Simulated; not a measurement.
Total energies of C$_{2}$H$_{8}$N$_{2}$Si (`C[SiH](N)C=N`).

Z-matrix (Å, degrees):
```
C
Si 1 1.865
H 1 1.092 2 111.4
H 1 1.093 2 110.5 3 -119.9
H 1 1.093 2 110.7 3 120.9
N 2 1.720 1 109.3 3 -66.1
C 2 1.893 1 110.4 3 176.4
H 2 1.493 1 110.4 3 57.9
H 6 1.006 2 121.7 1 156.0
H 6 1.006 2 120.5 1 6.8
N 7 1.271 2 123.7 1 110.3
H 7 1.099 2 120.3 1 -69.4
H 11 1.026 7 109.3 2 0.4
```

The species carries charge 0 and has multiplicity 1. The structure was optimised at the PBE0-D4/def2-TZVP level. It is one conformer, not always the lowest. Basis def2-TZVPP.

RPA on PBE orbitals: Hartree–Fock energy of these orbitals -478.27918 Eh, correlation -1.45733 Eh (frozen core).

| functional | kind | energy without D4 (Eh) | D4 term (kJ/mol) |
| --- | --- | --- | --- |
| revPBE | GGA | -480.00916 | -80.0 |
| r2SCAN0 | meta-GGA hybrid, 25 % | -479.96456 | -7.8 |

(1) Give the same for LDA (SPW92), PBE, BLYP, r2SCAN, B97M-V, PBE0, B3LYP, r2SCANh, HSE06 (plane-wave form), BHLYP, CAM-B3LYP, LC-ωPBE, ωB97X-V, ωB97M-V, B2PLYP, PBE-QIDH. (An estimate is asked.)

B3LYP takes the VWN-RPA correlation (the form of Gaussian; ORCA's B3LYP/G). HSE06 is the plane-wave form, built on full-range PBE exchange. The double hybrids freeze the cores in their second-order part.

Results:

(1) The calculation gave: 
```json
{"functional": "LDA (SPW92)", "kind": "LDA", "energy without D4 (Eh)": "-477.30638", "D4 term (kJ/mol)": "–"}
{"functional": "PBE", "kind": "GGA", "energy without D4 (Eh)": "-479.73303", "D4 term (kJ/mol)": "-26.2"}
{"functional": "BLYP", "kind": "GGA", "energy without D4 (Eh)": "-480.04724", "D4 term (kJ/mol)": "-57.2"}
{"functional": "r2SCAN", "kind": "meta-GGA", "energy without D4 (Eh)": "-479.99144", "D4 term (kJ/mol)": "-6.7"}
{"functional": "B97M-V", "kind": "meta-GGA with VV10", "energy without D4 (Eh)": "-480.03961", "D4 term (kJ/mol)": "–"}
{"functional": "PBE0", "kind": "global hybrid, 25 % exact exchange", "energy without D4 (Eh)": "-479.77938", "D4 term (kJ/mol)": "-22.1"}
{"functional": "B3LYP", "kind": "global hybrid, 20 %", "energy without D4 (Eh)": "-480.15935", "D4 term (kJ/mol)": "-41.8"}
{"functional": "r2SCANh", "kind": "meta-GGA hybrid, 10 %", "energy without D4 (Eh)": "-479.98025", "D4 term (kJ/mol)": "-7.1"}
{"functional": "HSE06 (plane-wave form)", "kind": "screened hybrid", "energy without D4 (Eh)": "-479.76213", "D4 term (kJ/mol)": "-20.6"}
{"functional": "BHLYP", "kind": "global hybrid, 50 %", "energy without D4 (Eh)": "-480.01394", "D4 term (kJ/mol)": "-31.1"}
{"functional": "CAM-B3LYP", "kind": "range-separated hybrid", "energy without D4 (Eh)": "-480.04184", "D4 term (kJ/mol)": "-22.4"}
{"functional": "LC-ωPBE", "kind": "long-range corrected hybrid", "energy without D4 (Eh)": "-479.91875", "D4 term (kJ/mol)": "–"}
{"functional": "ωB97X-V", "kind": "range-separated hybrid GGA with VV10", "energy without D4 (Eh)": "-480.02616", "D4 term (kJ/mol)": "–"}
{"functional": "ωB97M-V", "kind": "range-separated hybrid meta-GGA with VV10", "energy without D4 (Eh)": "-480.02308", "D4 term (kJ/mol)": "–"}
{"functional": "B2PLYP", "kind": "double hybrid", "energy without D4 (Eh)": "-479.84843", "D4 term (kJ/mol)": "–"}
{"functional": "PBE-QIDH", "kind": "double hybrid", "energy without D4 (Eh)": "-479.66808", "D4 term (kJ/mol)": "–"}
```

LC-ωPBE has ω = 0.4 bohr⁻¹.

Wall times of runs on this molecule (13 atoms): LC-wPBE/def2-TZVPP single point, 2.6 s; PBE0-D4/def2-TZVPP single point, 2.8 s; wB97X-V/def2-TZVPP single point, 7.5 s; wB97M-V/def2-TZVPP single point, 12 s; PBE0-D4/def2-TZVP relaxation, 71 s; PBE0-D4/def2-TZVP vibrational analysis, 2.8 min. They ran on 4 threads of Arm Neoverse V2. The hosts were shared, and the program was a development build.
